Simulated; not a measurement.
`[BH2][AlH][SiH3]` + `O[SiH3]` → `[BH2][AlH][O][SiH3]` + SiH₄ at 298.15 K and 1 bar (cleavage of the Al–Si bond).

Calculated with an electronic-structure code (gas phase, PBE0-D4/def2-TZVP geometries, no zero-point term in ΔE). CCSD(T)/CBS is the MP2 limit (def2-TZVPP, def2-QZVPP) plus CCSD(T) − MP2 in def2-TZVPP, frozen cores. This one scheme is used for every species. One conformer a species, not always the lowest.

```csv
species,CCSD(T)/CBS energy (Eh),H − E (kJ/mol),S (J/(mol·K))
`[BH2][AlH][SiH3]`,-559.42478,152.3,343.6
`O[SiH3]`,-366.69042,113.5,257.8
`[BH2][AlH][O][SiH3]`,-634.71196,169.8,386.1
SiH₄,-291.46306,92.1,204.8
```

H − E and S are ideal-gas, rigid-rotor, harmonic terms from PBE0-D4/def2-TZVP, for one conformer and one mirror image of each species. 1 Eh = 2625.50 kJ/mol, R = 8.31446 J/(mol·K).

By hand: ΔE, ΔH, ΔS and ΔG.

ΔE = (-634.71196) + (-291.46306) − (-559.42478) − (-366.69042) = -0.05982 Eh = -157.1 kJ/mol. Δ(H − E) = 169.8 + 92.1 − 152.3 − 113.5 = -3.9, so ΔH = -161.0 kJ/mol. ΔS = 386.1 + 204.8 − 343.6 − 257.8 = -10.5 J/(mol·K). ΔG = -161.0 − 298.15 × (-10.5)/1000 = -157.9 kJ/mol.

By hand: the equilibrium constant, and the temperature at which ΔG would vanish if ΔH and ΔS stayed fixed.

log₁₀ K = −ΔG/(RT ln 10) = 27.7. ΔG = 0 at ΔH/ΔS = 15333 K, far beyond where these terms or the molecules hold.

The number of gas molecules stays the same, so ΔS is small and ΔH decides. A doubt of 5 kJ/mol in ΔE shifts log₁₀ K by 0.9 here. Other conformers and mirror images would add mixing entropy, several J/(mol·K) or more a flexible species. Modes under 60 cm⁻¹, often nearly free rotors, make the harmonic entropy too high. These are equilibria of isolated gas molecules and say nothing of rates. Largest T1 diagnostic: 0.013 (customary marks: 0.02 for closed shells, 0.045 for open ones).

Wall-clock times of runs on species here (5 to 10 atoms): PBE0-D4/def2-TZVPP single point (4 runs), 0.45 to 3.2 s each; PBE0-D4/def2-TZVP relaxation (4 runs), 2 to 21 s each; MP2/def2-QZVPP single point (3 runs), 4.3 to 21 s each; CCSD(T)/def2-QZVPP single point, 12 s; CCSD(T)/def2-TZVPP single point (4 runs), 1 to 81 s each; PBE0-D4/def2-TZVP vibrational analysis (4 runs), 9 s to 2.2 min each. They ran on 2 threads of AMD EPYC 9B14 or Arm Neoverse V2 (where recorded). Some hosts were shared, so the times are rough. The program was a development build.
